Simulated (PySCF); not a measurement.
## A series of related compounds

GIAO PBE0/pcJ-1 with dyall-v2z on the heavy atoms, X2C, PBE0-D3(BJ)/def2-SVP geometries, gas phase, PySCF. M is the heaviest atom of each compound, L the lightest kind of atom bonded to it; the spin change is spin–orbit less spin-free X2C; one conformer each, equivalent atoms averaged; a dash stands where the basis or a missing run makes a value unusable.

Known, with spin–orbit coupling:
```json
{"compound": "[InMeH3]-", "M": "In", "σ(M), ppm": "3944", "δ(M), ppm (reference)": "49 (InCl4-)", "L": "H", "σ(L), ppm": "27.43", "spin change at L, ppm": "-0.25", "size of Vzz(M), au": "0.05"}
```

Task: Fill in the table for: [In(CN)H3]-; [InFH3]-.

Result: 
| compound | M | σ(M), ppm | δ(M), ppm (reference) | L | σ(L), ppm | spin change at L, ppm | size of Vzz(M), au |
| --- | --- | --- | --- | --- | --- | --- | --- |
| [In(CN)H3]- | In | 4029 | -35 (InCl4-) | H | 27.06 | -0.55 | 2.03 |
| [InFH3]- | In | 3870 | 124 (InCl4-) | H | 25.12 | -1.54 | 1.93 |

Time and hardware: 6 timed runs behind this (PBE0/pcJ-1 In:dyall-v2z NMR shielding; inputs of 5 to 8 atoms) needed 14 to 67 s of wall time each (median 35 s), on one thread of Arm Neoverse V1 or Intel Xeon Platinum 8259CL. The hosts were shared with other jobs.
